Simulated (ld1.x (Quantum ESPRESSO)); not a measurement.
## Cutoff test, Ca, TM

ld1.x (Quantum ESPRESSO) 7.5 input, shortened:

```
&input
   title='Ca', zed=20., rel=1, dft='PBE', iswitch=3,
   config='[Ar] 3d0 4s1.75 4p0.25'
 /
 &inputp
   pseudotype=2, tm=.true., lloc=0,
   nlcc=.true., new_core_ps=.true., rcore=0.85
 /
3
4P  2  1   0.25   0.00  4.10  4.10  0.0
3D  3  2   0.00   0.00  1.50  1.50  0.0
4S  1  0   1.75   0.00  2.80  2.80  0.0
 &test
   configts(1)='3d0 4s1.75 4p0.25'
 /
```

The pseudo-atom Hamiltonian at the reference potential is diagonalised in spherical Bessel functions j_l(qr) that vanish at 20 bohr, with q² up to the cutoff. All-electron valence levels (Ry): 4p -0.1139, 3d -0.1637, 4s -0.2897.

How do the lowest levels (Ry) of each channel move with the cutoff, and are there ghosts?

| cutoff (Ry) | p #1 | p #2 | d #1 | d #2 | s #1 | s #2 | f #1 | f #2 | Σ f·Δε (mRy) |
| --- | --- | --- | --- | --- | --- | --- | --- | --- | --- |
| 8 | -0.1138 | 0.0322 | 0.0168 | 0.0976 | -0.2890 | -0.0085 | 0.0871 | 0.2015 | 1.2 |
| 10 | -0.1138 | 0.0322 | 0.0164 | 0.0968 | -0.2895 | -0.0086 | 0.0871 | 0.2015 | 0.4 |
| 12 | -0.1138 | 0.0322 | 0.0157 | 0.0956 | -0.2896 | -0.0086 | 0.0871 | 0.2015 | 0.2 |
| 15 | -0.1138 | 0.0322 | 0.0146 | 0.0936 | -0.2896 | -0.0086 | 0.0871 | 0.2015 | 0.1 |
| 400 | -0.1138 | 0.0322 | -0.1637 | 0.0348 | -0.2897 | -0.0087 | 0.0871 | 0.2015 | 0.0 |

Result: no extra level below or beside the all-electron valence levels (p, d, s, f tested); 10 mRy is reached at 6 Ry and 1 mRy at 10 Ry.

The cutoffs count occupied waves only; the empty 3d level needs 60 Ry at the loose tolerance.

Cost: the run behind this took 2.8 s of wall time on one thread (processor not recorded).
